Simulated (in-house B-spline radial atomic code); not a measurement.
Successive ionisation energies of americium; each step leads to the configuration of the next row (after the last: [Rn] 5f3). NIST's values go from ground level to ground level; the uncertainty of those that are theory runs from under 0.1 % in few-electron ions to several per cent in heavy many-electron ones. Computed with an all-electron radial atomic-structure program (B-spline basis): non-relativistic Hartree-Fock, average of the configuration, point nuclei.

This level leaves out relativity, spin-orbit splitting included, which matters for heavy ions.

```json
{"ion": "Am", "configuration": "[Rn] 5f7 7s2", "ionisation energy (eV)": "4.24", "tabulated value (eV)": "5.97381", "tabulated kind": "measured", "computed minus tabulated (eV)": "-1.73", "highest orbital": "7s", "largest mean radius (bohr)": "5.1311"}
{"ion": "Am+", "configuration": "[Rn] 5f7 7s1", "ionisation energy (eV)": "?", "tabulated value (eV)": "?", "tabulated kind": "semi-empirical", "computed minus tabulated (eV)": "?", "highest orbital": "?", "largest mean radius (bohr)": "?"}
{"ion": "Am2+", "configuration": "[Rn] 5f7", "ionisation energy (eV)": "?", "tabulated value (eV)": "?", "tabulated kind": "semi-empirical", "computed minus tabulated (eV)": "?", "highest orbital": "?", "largest mean radius (bohr)": "?"}
{"ion": "Am3+", "configuration": "[Rn] 5f6", "ionisation energy (eV)": "41.73", "tabulated value (eV)": "36.8", "tabulated kind": "semi-empirical", "computed minus tabulated (eV)": "4.93", "highest orbital": "5f", "largest mean radius (bohr)": "1.7808"}
{"ion": "Am4+", "configuration": "[Rn] 5f5", "ionisation energy (eV)": "58.61", "tabulated value (eV)": "50", "tabulated kind": "tabulated theory", "computed minus tabulated (eV)": "8.61", "highest orbital": "5f", "largest mean radius (bohr)": "1.7195"}
{"ion": "Am5+", "configuration": "[Rn] 5f4", "ionisation energy (eV)": "76.54", "tabulated value (eV)": "67.9", "tabulated kind": "tabulated theory", "computed minus tabulated (eV)": "8.64", "highest orbital": "5f", "largest mean radius (bohr)": "1.6648"}
```

(1) Fill in the row of Am+.

(2) Fill in the row of Am2+.

(3) Where is the largest jump?

(4) How far is this level of theory from the measured and semi-empirical values?

## Answers

(1) ionisation energy (eV): 9.30; tabulated value (eV): 11.7; computed minus tabulated (eV): -2.40; highest orbital: 7s; largest mean radius (bohr): 4.5827.

(2) ionisation energy (eV): 26.01; tabulated value (eV): 21.7; computed minus tabulated (eV): 4.31; highest orbital: 5f; largest mean radius (bohr): 1.8503.

(3) From Am+ to Am2+, by a factor of 2.80 (9.2993 to 26.013 eV); the highest orbital goes from 7s to 5f.

(4) Over those 4 rows the differences run from -2.4 to +4.93 eV (mean absolute value 3.3 eV). The calculation leaves out relativity, correlation and, in open shells, the multiplet splittings that an average leaves out.

Time and hardware: 7 timed runs behind this took 0.1 to 0.21 s of wall time each (median 0.14 s), on one thread (processor not recorded).
